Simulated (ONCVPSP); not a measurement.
LDA (Perdew-Zunger) ONCV dataset for Rb, scalar-relativistic all-electron reference.

ONCVPSP 4.0.1 was run on this input:

```
# ATOM AND REFERENCE CONFIGURATION
# atsym  z   nc   nv     iexc    psfile
  Rb 37.00    6    2        3      upf
#
#   n    l    f
    1    0    2.00
    2    0    2.00
    2    1    6.00
    3    0    2.00
    3    1    6.00
    3    2   10.00
    4    0    2.00
    4    1    6.00
#
# PSEUDOPOTENTIAL AND OPTIMIZATION
# lmax
    2
#
#   l,   rc,      ep,       ncon, nbas, qcut
    0    2.25    0.00    4    7    6.50
    1    2.15    0.00    4    7    6.50
    2    2.25    0.09    3    6    4.50
#
# LOCAL POTENTIAL
# lloc, lpopt,  rc(5),   dvloc0
    4    5    1.90    6.00
#
# VANDERBILT-KLEINMAN-BYLANDER PROJECTORs
# l, nproj, debl
    0    2    1.70
    1    1    1.50
    2    2    2.60
#
# MODEL CORE CHARGE
# icmod, fcfact, rcfact
    3    4.25    1.25
#
# LOG DERIVATIVE ANALYSIS
# epsh1, epsh2, depsh
   -3.00    5.00    0.02
#
# OUTPUT GRID
# rlmax, drl
    6.00    0.01
#
# TEST CONFIGURATIONS
# ncnf
    4
# nvcnf
#   n    l    f
    3
    4    0    2.00
    4    1    6.00
    5    0    1.00
#
    3
    4    0    2.00
    4    1    6.00
    5    0    0.50
#
    3
    4    0    2.00
    4    1    6.00
    5    1    1.00
#
    3
    4    0    2.00
    4    1    5.00
    5    0    1.00
#
```

Command:

```bash
oncvpsp.x < Rb.dat > Rb.out
```

Resulting log (shortened: citation, most of the input echo, consistency checks and plot data are left out):

```
ONCVPSP  (Optimized Norm-Conservinng Vanderbilt PSeudopotential)
scalar-relativistic version 4.0.1

#   n    l    f        energy (Ha)
    1    0    2.00    -5.5182668E+02
    2    0    2.00    -7.3915537E+01
    2    1    6.00    -6.5609021E+01
    3    0    2.00    -1.1129675E+01
    3    1    6.00    -8.4660717E+00
    3    2   10.00    -4.0448789E+00
    4    0    2.00    -1.3885497E+00
    4    1    6.00    -8.0086109E-01

Reference configufation results
  iterations    22
  all-electron total energy (Ha)   -2.97748710D+03

Begin loop to  construct optimized pseudo wave functions
and semi-local pseudopoentials for all angular momenta

   Wellstate for l =  0  n =  6
     eigenvalue =   0.3115
     asymptotic potential =   0.8115
     half-point radius =  6.5576

Calculating optimized projector #   1

 for l=   0

    Fraction of norm inside rc  0.923640
    Optimizing pswf for qcut=   6.51 a_B^-1,  ecut=  21.18 Ha
    Residual kinetic energy error=  5.78D-08 Ha

    Energy error per electron        Cutoff
         Ha          eV             Ha
         0.01000     0.27211        8.20
         0.00100     0.02721       11.62
         0.00010     0.00272       14.36
         0.00001     0.00027       16.56

Calculating optimized projector #   2

 for l=   0

    Fraction of norm inside rc  0.078113
    Optimizing pswf for qcut=   6.51 a_B^-1,  ecut=  21.18 Ha
    Residual kinetic energy error=  6.91D-08 Ha

    Energy error per electron        Cutoff
         Ha          eV             Ha
         0.01000     0.27211        6.61
         0.00100     0.02721       11.07
         0.00010     0.00272       14.35
         0.00001     0.00027       16.91

Calculating optimized projector #   1

 for l=   1

    Fraction of norm inside rc  0.780834
    Optimizing pswf for qcut=   6.50 a_B^-1,  ecut=  21.10 Ha
    Residual kinetic energy error=  1.26D-07 Ha

    Energy error per electron        Cutoff
         Ha          eV             Ha
         0.01000     0.27211        4.82
         0.00100     0.02721        7.09
         0.00010     0.00272       13.79
         0.00001     0.00027       16.80

WARNING wellstate: moderately localized bound state found for n= 4 l=  2
WARNING scattering state with energy  0.05000000
WARNING will be used for the first projector

   Wellstate for l =  2  n =  5
     eigenvalue =   0.0500
     asymptotic potential =   0.5500
     half-point radius = 12.6040

   Wellstate for l =  2  n =  6
     eigenvalue =   2.6500
     asymptotic potential =   3.1500
     half-point radius =  3.5774

Calculating optimized projector #   1

 for l=   2

    Fraction of norm inside rc  0.115609
    Optimizing pswf for qcut=   4.50 a_B^-1,  ecut=  10.12 Ha
    Residual kinetic energy error=  3.92D-05 Ha

    Energy error per electron        Cutoff
         Ha          eV             Ha
         0.01000     0.27211        4.55
         0.00100     0.02721        7.10
         0.00010     0.00272        9.26
         0.00001     0.00027       18.89

Calculating optimized projector #   2

 for l=   2

    Fraction of norm inside rc  0.195570
    Optimizing pswf for qcut=   4.50 a_B^-1,  ecut=  10.12 Ha
    Residual kinetic energy error=  4.93D-03 Ha

    Energy error per electron        Cutoff
         Ha          eV             Ha
         0.01000     0.27211        9.20
         0.00100     0.02721       18.09
         0.00010     0.00272       33.64
         0.00001     0.00027       48.13

Construct Vanderbilt / Kleinmman-Bylander projectors

B matrix Hermiticity error, ll=   0
   1   2   -1.0104E-04

  Orthonormal projector coefficients -5.0241E+00 -2.3006E+00

B matrix Hermiticity error, ll=   2
   1   2    6.4166E-05

  Orthonormal projector coefficients -3.7576E+00 -8.3879E-01

Model core correction analysis
  based on d2Exc/dn_idn_j

d2excae - all-electron derivatives

   -2.851272D-02   -2.487699D-02
   -2.487736D-02   -2.433501D-02

d2excps - pseudofunction derivatives with no core correction

   -3.725176D-02   -3.004318D-02
   -3.004369D-02   -2.786370D-02

rms 2nd derivative error    5.962449E-03

rmatch, rhocmatch    0.9926    3.9870

Teter function model core charge with specified parameters

d2excps - pseudofunction derivatives with core correction

   -3.027590D-02   -2.622262D-02
   -2.622304D-02   -2.557292D-02

rms 2nd derivative error    1.437256E-03

Pseudoatom total energy  -24.281520

Diagnostic tests using Vanderbilt-Kleinman-Bylander pseudopotentials
  1 or more projectors used as specified by nproj input data

   l    rcore       rmatch      e in        delta e   norm test  slope test

   0   2.2527320   2.3211298  -1.3885497  -0.0000010   1.0001032   1.0001005
   0   2.2527320   2.3211298   0.3114503   0.0000074   1.0000957   1.0000957

   1   2.1603477   2.2259406  -0.8008611  -0.0000018   0.9999978   1.0000053

   2   2.2527320   2.3211298   0.0500000  -0.0000325   1.0000255   1.0000255
   2   2.2527320   2.3211298   2.6500000  -0.0000401   1.0001650   1.0001650

 Testing for bound ghosts
   n   l    E NL Schr. Eq   E Basis Diag.   E Cutoff

   1   0       -1.388551       -1.388540     37.40

   2   1       -0.800863       -0.800778     33.18

   3   2       -0.139151       -0.122552     36.18

 Testing for highly-localized positive-energy ghosts
       l    <radius>/rc     E Basis Diag.   E Cutoff

       0        0.949371        6.318673     37.40  WARNING - GHOST(+)

Test configuration 0

   n   l     f        eae           eps        diff
   1   0  2.0000 -551.82667569
   2   0  2.0000  -73.91553672
   2   1  6.0000  -65.60902084
   3   0  2.0000  -11.12967471
   3   1  6.0000   -8.46607166
   3   2 10.0000   -4.04487893
   4   0  2.0000   -1.38854973   -1.38855077   -1.04D-06
   4   1  6.0000   -0.80086109   -0.80086284   -1.75D-06

    Total energies and differences
      AE_ref= -2.97748710D+03  AE_tst= -2.97748710D+03  dif=  0.00D+00
      PS_ref= -2.42815203D+01  PS_tst= -2.42815203D+01  dif= -4.97D-14
      PSP excitation error=  4.97D-14

Test configuration 1

   n   l     f        eae           eps        diff
   1   0  2.0000 -551.61130625
   2   0  2.0000  -73.70025460
   2   1  6.0000  -65.39376832
   3   0  2.0000  -10.91450853
   3   1  6.0000   -8.25092657
   3   2 10.0000   -3.82975925
   4   0  2.0000   -1.17472005   -1.17457360    1.46D-04
   4   1  6.0000   -0.58912649   -0.58908547    4.10D-05
   5   0  1.0000   -0.08692586   -0.08692386    1.99D-06

    Total energies and differences
      AE_ref= -2.97748710D+03  AE_tst= -2.97764428D+03  dif= -1.57D-01
      PS_ref= -2.42815203D+01  PS_tst= -2.44387047D+01  dif= -1.57D-01
      PSP excitation error=  3.96D-06

Test configuration 2

   n   l     f        eae           eps        diff
   1   0  2.0000 -551.71197612
   2   0  2.0000  -73.80088658
   2   1  6.0000  -65.49439028
   3   0  2.0000  -11.01509341
   3   1  6.0000   -8.35150350
   3   2 10.0000   -3.93032596
   4   0  2.0000   -1.27477797   -1.27468519    9.28D-05
   4   1  6.0000   -0.68843146   -0.68840438    2.71D-05
   5   0  0.5000   -0.15771161   -0.15771018    1.43D-06

    Total energies and differences
      AE_ref= -2.97748710D+03  AE_tst= -2.97758331D+03  dif= -9.62D-02
      PS_ref= -2.42815203D+01  PS_tst= -2.43777339D+01  dif= -9.62D-02
      PSP excitation error=  3.04D-06

Test configuration 3

   n   l     f        eae           eps        diff
   1   0  2.0000 -551.66553001
   2   0  2.0000  -73.75458424
   2   1  6.0000  -65.44804154
   3   0  2.0000  -10.96889973
   3   1  6.0000   -8.30530188
   3   2 10.0000   -3.88412473
   4   0  2.0000   -1.22866239   -1.22907669   -4.14D-04
   4   1  6.0000   -0.64185997   -0.64227102   -4.11D-04
   5   1  1.0000   -0.05036075   -0.05032562    3.51D-05

    Total energies and differences
      AE_ref= -2.97748710D+03  AE_tst= -2.97758473D+03  dif= -9.76D-02
      PS_ref= -2.42815203D+01  PS_tst= -2.43789941D+01  dif= -9.75D-02
      PSP excitation error= -1.58D-04

Test configuration 4

   n   l     f        eae           eps        diff
   1   0  2.0000 -552.08714635
   2   0  2.0000  -74.16965711
   2   1  6.0000  -65.86411142
   3   0  2.0000  -11.37840759
   3   1  6.0000   -8.71465704
   3   2 10.0000   -4.29279631
   4   0  2.0000   -1.58993495   -1.59138048   -1.45D-03
   4   1  5.0000   -0.98251608   -0.98301971   -5.04D-04
   5   0  1.0000   -0.30487028   -0.30494535   -7.51D-05

    Total energies and differences
      AE_ref= -2.97748710D+03  AE_tst= -2.97686380D+03  dif=  6.23D-01
      PS_ref= -2.42815203D+01  PS_tst= -2.36578182D+01  dif=  6.24D-01
      PSP excitation error= -3.99D-04
```

The run took about 3.1 s on one core of a shared server CPU.
